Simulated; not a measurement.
`OC1(F)NB1[SiH3]` + `O[CH2][AlH][Cl]` → `[SiH3]O[CH2][AlH][Cl]` + `OC1(F)BN1`  (cleavage of the Si–B bond)

Computed with an electronic-structure code on PBE0-D4/def2-TZVP structures; ΔE is electronic, products minus reactants. CBS: MP2 limit from def2 TZ/QZ plus the TZ coupled-cluster correction, frozen cores. DFT in def2-TZVPP. B3LYP here is the variant with VWN-RPA as its local correlation; programs differ in this. Each species was taken in one conformer, which may not be the lowest.

CCSD(T)/CBS gives -97.4 kJ/mol.

Another level gave -82.2 kJ/mol. Which?
A. PBE0/def2-TZVPP
B. B3LYP/def2-TZVPP
C. PBE/def2-TZVPP
D. MP2/def2-TZVPP

A. PBE0 -82.2, MP2/def2-TZVPP -103.5, B3LYP -89.0, PBE -76.1 kJ/mol.

Largest T1 diagnostic among the species: 0.014.

The D4 term adds −5.6 kJ/mol with B3LYP and −2.9 kJ/mol with PBE0; it sums over pairs of atoms, weighted by their polarisabilities, and B3LYP, whose exchange is more repulsive, gets the larger term. From PBE to PBE0 (25 % exact exchange), in def2-TZVPP and without D4, ΔE moves by −6.1 kJ/mol.

CCSD(T)/CBS has its own doubt, a few kJ/mol and more with outer-core shells, so smaller differences from it don't rank the levels.

Wall-clock times of runs on species here (8 to 11 atoms): PBE0-D4/def2-TZVPP single point (4 runs), 2.2 to 4.2 s each; CCSD(T)/def2-TZVPP single point (4 runs), 38 s to 3.2 min each. They ran on 2 to 4 threads of various AMD EPYC, Arm Neoverse and Intel Xeon processors. The hosts were shared, and the program was a development build.
